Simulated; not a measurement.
```yaml
crystal:
  periodic: [false, false, false]
  atoms:
    - {symbol: C, position_ang: [-8.339095, 2.088926, -1.684762]}
    - {symbol: Si, position_ang: [-8.624692, 0.684510, -0.158362]}
    - {symbol: C, position_ang: [-9.478249, 1.608112, 1.464912]}
    - {symbol: C, position_ang: [-9.640178, -0.725248, -0.903876]}
    - {symbol: C, position_ang: [-7.016407, 0.171236, 0.353236]}
    - {symbol: C, position_ang: [-5.864814, -0.226098, 0.678587]}
    - {symbol: C, position_ang: [-4.636368, -0.582269, 1.152787]}
    - {symbol: C, position_ang: [-4.228747, -1.487067, 2.096855]}
    - {symbol: C, position_ang: [-2.870695, -1.525287, 2.205771]}
    - {symbol: C, position_ang: [-2.342031, -0.656009, 1.114392]}
    - {symbol: C, position_ang: [-1.061353, -0.341280, 0.430021]}
    - {symbol: C, position_ang: [-0.835976, 0.607107, -0.689836]}
    - {symbol: C, position_ang: [0.717287, 0.364855, -0.613810]}
    - {symbol: C, position_ang: [1.205953, -0.311081, 0.319310]}
    - {symbol: C, position_ang: [2.337467, -0.786525, 0.754587]}
    - {symbol: C, position_ang: [2.729550, -1.642700, 1.802974]}
    - {symbol: C, position_ang: [4.238884, -1.862561, 1.818765]}
    - {symbol: C, position_ang: [4.663408, -0.957535, 0.813291]}
    - {symbol: C, position_ang: [5.756774, -0.577024, 0.157935]}
    - {symbol: C, position_ang: [6.930901, -0.263962, -0.275588]}
    - {symbol: Si, position_ang: [8.551731, 0.233091, -0.913997]}
    - {symbol: C, position_ang: [8.256602, 1.525566, -2.299998]}
    - {symbol: C, position_ang: [9.370905, -1.327571, -1.565971]}
    - {symbol: C, position_ang: [9.696348, 0.871281, 0.523039]}
    - {symbol: O, position_ang: [3.540715, -0.382279, 0.089946]}
    - {symbol: O, position_ang: [-0.035538, -0.738974, 0.980796]}
    - {symbol: O, position_ang: [-3.562853, -0.294381, 0.379986]}
    - {symbol: H, position_ang: [-9.410502, 2.477993, -2.023105]}
    - {symbol: H, position_ang: [-7.955271, 2.969656, -1.322538]}
    - {symbol: H, position_ang: [-7.881687, 1.526161, -2.452817]}
    - {symbol: H, position_ang: [-9.050953, 2.490584, 1.605161]}
    - {symbol: H, position_ang: [-9.682036, 0.734411, 2.029496]}
    - {symbol: H, position_ang: [-10.526637, 1.937190, 0.938533]}
    - {symbol: H, position_ang: [-10.671305, -0.420921, -1.031640]}
    - {symbol: H, position_ang: [-9.110576, -1.266943, -1.766774]}
    - {symbol: H, position_ang: [-9.653349, -1.575264, -0.032945]}
    - {symbol: H, position_ang: [-4.853939, -2.087782, 2.720714]}
    - {symbol: H, position_ang: [-2.064499, -2.156815, 2.754762]}
    - {symbol: H, position_ang: [-1.467314, 1.154204, -1.127031]}
    - {symbol: H, position_ang: [1.348655, 1.123856, -1.307090]}
    - {symbol: H, position_ang: [2.169753, -2.324727, 2.440804]}
    - {symbol: H, position_ang: [4.924148, -2.147229, 2.511355]}
    - {symbol: H, position_ang: [9.216549, 1.787084, -2.812248]}
    - {symbol: H, position_ang: [7.867270, 2.436082, -1.826719]}
    - {symbol: H, position_ang: [7.661178, 1.205459, -3.168053]}
    - {symbol: H, position_ang: [10.503668, -1.029689, -2.218587]}
    - {symbol: H, position_ang: [9.639607, -2.011035, -0.880380]}
    - {symbol: H, position_ang: [8.754384, -1.701740, -2.482941]}
    - {symbol: H, position_ang: [10.747246, 1.266212, 0.064715]}
    - {symbol: H, position_ang: [9.815870, 0.122614, 1.158928]}
    - {symbol: H, position_ang: [9.161761, 1.770425, 0.940253]}
basis:
  gaussian: {orbitals: STO-3G, final_grid: {core_spheres: 20, valence_spheres: 16, degree: 47}}
hamiltonian: {xc: {name: SPW92}, pseudopotentials: {relativity: scalar}}
accuracy: high
scf: {lower_state_search: light}
```

```sh
$ dft run in.yaml --threads 2 --pin off --events-out ev --progress --plain --max-ram 20480MiB --backend cuda --devices 0, --max-vram 18GiB
```

It prints (some lines left out):

```
Functional definition: SPW92
4042 factors; integrals over basis functions are off by at most 2.0e-8 eV
mean field evaluation 1: about -44248.0132 eV, gradient 4.5e1 eV
mean field evaluation 2: about -44225.0745 eV, gradient 9.3e1 eV
mean field evaluation 4: about -44253.8149 eV, gradient 1.2e1 eV
mean field evaluation 8: about -44254.2255 eV, gradient 4.1e-1 eV
mean field evaluation 16: about -44253.2702 eV, gradient 5.9e-3 eV
mean field evaluation 32: about -44253.2702 eV, gradient 7.3e-8 eV
mean field -44253.27024097 eV, -1626.2776854118 hartree, gradient 7.3e-8 eV, S^2 0.000000; 0 other end points of the search recorded, 0 dependent functions left out
reference -44253.27024919 eV, -1626.2776857137 hartree; 104, 104 occupied and 63, 63 virtual orbitals, 4042 factors
Total energy: -44253.27024919 eV, -1626.2776857137 hartree
Relativity: scalar
```

Run time 5.5 s (2 threads of AMD EPYC 7R13 on a shared host and a share (18 GiB) of an NVIDIA H100 80GB HBM3).
